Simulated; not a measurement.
Two members of one family (Series SiH3X), computed with an electronic-structure code in the gas phase. The two geometries come from different levels. Binding counts from free atoms in the multiplicity of their measured ground term, without zero-point energy. A dash marks a value that wasn't run or was left out as unsound. The structures are stationary points that may keep the symmetry of their start.

First: Si(OEt)H3 (singlet, charge 0, r2SCAN-D4/def2-SVP geometry).

Cartesian coordinates in Å:
```
Si -0.2260 0.7602 -1.9247
O -0.0493 -0.2991 -0.6519
C 0.0764 0.1239 0.6964
C 0.1957 -1.0920 1.5874
H 0.9690 0.7729 0.8116
H -0.8043 0.7315 0.9912
H 0.2962 -0.7935 2.6433
H -0.6961 -1.7290 1.4857
H 1.0763 -1.6883 1.3054
H -0.3198 -0.0669 -3.1562
H 0.9450 1.6907 -2.0203
H -1.4632 1.5898 -1.7677
```

```json
{"level": "PBE-D4/def2-SVP", "HOMO (eV)": "-6.38", "LUMO (eV)": "-0.08", "gap (eV)": "6.29", "vertical IE (eV)": "–", "vertical triplet (eV)": "–", "binding per atom (eV)": "3.79"}
{"level": "PBE-D4/def2-TZVP", "HOMO (eV)": "-6.55", "LUMO (eV)": "-0.56", "gap (eV)": "5.99", "vertical IE (eV)": "9.83", "vertical triplet (eV)": "6.09", "binding per atom (eV)": "3.78"}
{"level": "revPBE-D4/def2-TZVP", "HOMO (eV)": "-6.51", "LUMO (eV)": "-0.44", "gap (eV)": "6.07", "vertical IE (eV)": "–", "vertical triplet (eV)": "–", "binding per atom (eV)": "3.71"}
{"level": "r2SCAN-D4/def2-TZVP", "HOMO (eV)": "-6.87", "LUMO (eV)": "-0.10", "gap (eV)": "6.78", "vertical IE (eV)": "9.98", "vertical triplet (eV)": "6.37", "binding per atom (eV)": "3.75"}
{"level": "CAM-B3LYP-D4/def2-TZVP", "HOMO (eV)": "-9.51", "LUMO (eV)": "1.27", "gap (eV)": "10.77", "vertical IE (eV)": "–", "vertical triplet (eV)": "–", "binding per atom (eV)": "3.78"}
```

Second: Si(eta1-allyl)H3 (singlet, charge 0, PBE0-D4/def2-SVP geometry).

```xyz
12

Si    0.5122   -1.7001   -0.0002
C     0.1404   -0.0265   -0.8097
C    -0.7403    0.8276    0.0418
C    -0.3502    1.8999    0.7351
H    -0.3350   -0.2345   -1.7854
H     1.1013    0.4722   -1.0162
H    -1.7885    0.5109    0.1154
H     0.6826    2.2600    0.7012
H    -1.0529    2.4584    1.3588
H    -0.7653   -2.4059    0.3316
H     1.2905   -1.5012    1.2597
H     1.3053   -2.5608   -0.9323
```

Question: What does the change do? Estimate second minus first.

Answer: 
```json
{"level": "PBE-D4/def2-SVP", "Δ HOMO (eV)": "0.37", "Δ LUMO (eV)": "-0.63", "Δ gap (eV)": "-0.99", "Δ vertical IE (eV)": "–", "Δ vertical triplet (eV)": "–", "Δ binding per atom (eV)": "0.13"}
{"level": "PBE-D4/def2-TZVP", "Δ HOMO (eV)": "0.45", "Δ LUMO (eV)": "-0.37", "Δ gap (eV)": "-0.82", "Δ vertical IE (eV)": "-0.64", "Δ vertical triplet (eV)": "-1.86", "Δ binding per atom (eV)": "0.12"}
{"level": "revPBE-D4/def2-TZVP", "Δ HOMO (eV)": "0.47", "Δ LUMO (eV)": "-0.40", "Δ gap (eV)": "-0.87", "Δ vertical IE (eV)": "–", "Δ vertical triplet (eV)": "–", "Δ binding per atom (eV)": "0.13"}
{"level": "r2SCAN-D4/def2-TZVP", "Δ HOMO (eV)": "0.60", "Δ LUMO (eV)": "-0.57", "Δ gap (eV)": "-1.17", "Δ vertical IE (eV)": "-0.84", "Δ vertical triplet (eV)": "-2.39", "Δ binding per atom (eV)": "0.11"}
{"level": "CAM-B3LYP-D4/def2-TZVP", "Δ HOMO (eV)": "1.02", "Δ LUMO (eV)": "-0.06", "Δ gap (eV)": "-1.08", "Δ vertical IE (eV)": "–", "Δ vertical triplet (eV)": "–", "Δ binding per atom (eV)": "0.10"}
```

Time and hardware: 22 timed runs behind this (inputs of 12 atoms) took 1.5 to 25 s of wall time each (median 4.1 s), on 4 threads of Intel Xeon at 2.5 GHz. Of these: PBE-D4/def2-SVP single point (2 runs), 1.5 to 2.1 s each; revPBE-D4/def2-TZVP single point (2 runs), 2.6 to 3 s each; CAM-B3LYP-D4/def2-TZVP single point (2 runs), 3.7 to 5 s each; PBE-D4/def2-TZVP single point (6 runs), 2.3 to 8 s each; r2SCAN-D4/def2-SVP relaxation, 22 s; PBE0-D4/def2-SVP relaxation, 25 s. Launch command: `dft run in.yaml --threads 4 --pin off --events-out ev --progress --plain --max-ram 3916MiB`. The times give a sense of scale, and aren't a controlled comparison. The hosts were shared, so the times are rough. The program was a development build.
